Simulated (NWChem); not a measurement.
System: AlNH$_{6}$; SMILES of its parts N.[AlH3]

Input file for NWChem:

```
start job
memory heap 200 mb stack 900 mb global 1100 mb
geometry units angstroms noautosym nocenter noautoz
  Al     0.000000     0.000000    -0.806235
  H      1.121967     1.121967    -1.063482
  H      0.410669    -1.532636    -1.063482
  H     -1.532636     0.410669    -1.063482
  N      0.000000     0.000000     1.267892
  H     -0.671617    -0.671617     1.643114
  H     -0.245829     0.917446     1.643114
  H      0.917446    -0.245829     1.643114
end
basis spherical
  * library pcsseg-2
end
dft
  xc pbe0
  iterations 150
end
property
  shielding 4 1 2 5 6
end
task dft property
```

Structure relaxed at the PBE0/def2-SVP level.

GIAO values for the isolated, static molecule; σ is the absolute isotropic shielding, δ = σ(reference) − σ with the isolated reference molecule computed at the same levels (1H: tetramethylsilane, 15N: ammonia).

Atoms are numbered as in the input.

**Question.** What results follow from this input? (PBE0/pcSseg-2, GIAO.) Quantities: σ Al1 (ppm); δ H2 (ppm); δ N5 (ppm); δ H6 (ppm).

**Answer.** 
```
Property     Value
-----------  -----
σ Al1 (ppm)  424.9
δ H2 (ppm)    4.06
δ N5 (ppm)    25.0
δ H6 (ppm)    1.82
```
